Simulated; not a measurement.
Q: Isoelectronic series with 7 electrons, each ion in its NIST ground configuration. Calculated with a radial shooting solver on a logarithmic mesh with Libxc functionals: Dirac Kohn-Sham, PBE, spin-unpolarised, spherical densities, finite nucleus; open shells fill j = l - 1/2 first; Fermi nuclear charge, rms radius of each element as measured or else 0.836 A^(1/3) + 0.57 fm. Total energies (hartree) and mean radii <r> (bohr):

ion,configuration,E (hartree),2p3/2,2p1/2
Hg73+,[He] 2s2 2p3,-11095.1948,0.06319,0.05508
Ra81+,[He] 2s2 2p3,-13810.3860,0.05683,0.04774
Rf97+,[He] 2s2 2p3,-20703.6046,0.04705,0.03568

Estimate the row of Cm89+ ([He] 2s2 2p3).

A: E (hartree) -16980.1274; 2p3/2 0.05154; 2p1/2 0.04136.

Cost: 4 timed runs behind this took 0.04 to 0.05 s of wall time each, on one thread (processor not recorded).
